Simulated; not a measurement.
Species: BH₂Se, charge 0, doublet. BH2Se (SMILES [BH][SeH], doublet).
B3LYP-D3(BJ)/def2-TZVP minimum from the program:
```xyz
4

B      0.3213    -0.8771     1.2872
H     -0.3987    -1.3636     2.0899
Se     0.0080     0.1620    -0.2443
H     -1.4794     0.2423    -0.2180
```
Charge 0, spin multiplicity 2.

Quantity: atomisation energy (electronic, to ground-state atoms), in kcal/mol. Open shells are spin-unrestricted; no spin-orbit coupling. Correlated methods leave the cores frozen (noble-gas shells, and filled d and f shells in the p block). No relativity. CBS(X,Y): correlation extrapolated as X^-3, Hartree-Fock from the larger set (Q,5: extrapolated as (X+1)exp(-9√X)). A bracket is a step between two methods taken in the basis named. Where a partner has so few electrons that a lower coupled-cluster level is exact, that level stands in.

CCSD(T)/CBS(cc-pVQZ,cc-pV5Z) + [CCSDT(Q) - CCSD(T)]/cc-pVTZ + [CCSDTQ - CCSDT(Q)]/cc-pVDZ gives 242.8 kcal/mol.

Q: How far off this value is PBE/def2-TZVPD, in which direction, and which of these levels come nearer: r2SCAN/def2-TZVPD, PBE0/def2-TZVPD, wB97M-V/def2-TZVPD, CCSD(T)/CBS(cc-pVQZ,cc-pV5Z)?

A: PBE gives 252.6 kcal/mol, 9.8 kcal/mol above it. Differences of the others: r2SCAN/def2-TZVPD 11.2; PBE0/def2-TZVPD 5.6; wB97M-V/def2-TZVPD 0.4; CCSD(T)/CBS(cc-pVQZ,cc-pV5Z) -0.4 kcal/mol. Nearer than PBE: PBE0/def2-TZVPD, wB97M-V/def2-TZVPD, CCSD(T)/CBS(cc-pVQZ,cc-pV5Z).
